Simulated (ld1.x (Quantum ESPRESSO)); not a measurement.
## Transferability test, PAW potential for Re (Z = 75)

rhenium, PAW, made with ld1.x (Quantum ESPRESSO) 7.5 (PBE, scalar-relativistic). Core [Xe], reference 4f14 5d6 6s1 6p0. Waves: 6s (bound): rcut 1.95, rcutus 2.55 bohr; 6s channel at 4.05 Ry: rcut 1.95, rcutus 2.55 bohr; 6p (bound, empty): rcut 2.40, rcutus 3.25 bohr; 6p channel at 4.35 Ry: rcut 2.40, rcutus 3.25 bohr; 5d (bound): rcut 1.85, rcutus 2.45 bohr; 5d channel at 0.05 Ry: rcut 1.85, rcutus 2.45 bohr; 4f (bound): rcut 0.75, rcutus 0.90 bohr; 4f channel at -2.35 Ry: rcut 0.75, rcutus 0.90 bohr. Local part: all-electron potential smoothed inside 1.60 bohr (lloc = -1). Core correction: Bessel-smoothed model core, default radius (core density twice the valence density). Augmentation charge: BESSEL, radius 0.60 bohr.

Energies are relative to the spin-unpolarised reference configuration 4f14 5d6 6s1 6p0; without spin polarisation the order of configurations can differ from experiment.

Its overlap operator is not positive definite in a basis up to 400 Ry (lowest eigenvalue p -0.03), so the file is unfit for use: the generalised eigenproblem breaks down once the basis is large enough, and its test numbers describe a broken file.

```tsv
valence configuration	charge	ΔE all-electron (eV)	error AE − PS (meV)
4f14 5d5 6s2 6p0	0	-0.943	-7.1
4f14 5d5 6s1 6p0	+1	8.305	-18
4f14 5d5 6s0 6p0	+2	24.627	-37
4f13 5d6 6s1 6p0	+1	49.681	-1264
4f13 5d6 6s2 6p0	0	40.268	-1214
4f14 5d4 6s2 6p1	0	4.114	-32
4f14 5d5.5 6s1.5 6p0	0	-0.561	-0.4
```

Note: ghost state, extra bound levels that the all-electron valence spectrum of the same l lacks: s at -101.1 eV (p not tested). A true bound ghost makes a file unfit for plane-wave use.

The run behind this needed 3 s of wall time on one thread (processor not recorded).
